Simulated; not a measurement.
Q: Name a neutral molecule of C, Cl, F, Si and H with zero-point energy (PBE0-D4/def2-TZVP) between 120 and 136 kJ/mol and HOMO–LUMO gap (PBE/def2-TZVPP) between 5.30 and 5.60 eV (PBE0-D4/def2-TZVP geometry).

A: `C=C[Si](F)(Cl)Cl` (130.6 kJ/mol, 5.32 eV); `C=C[Si](F)(F)Cl` (134.0 kJ/mol, 5.40 eV). Other molecules can fit too; these were computed, each in one conformer that needn't be the lowest.

Wall times of runs on species here: PBE0-D4/def2-TZVP vibrational analysis (2 runs), 2 to 2.5 min each. They ran on 4 threads of Intel Xeon 6975P-C (where recorded). Some shared hosts; development build.
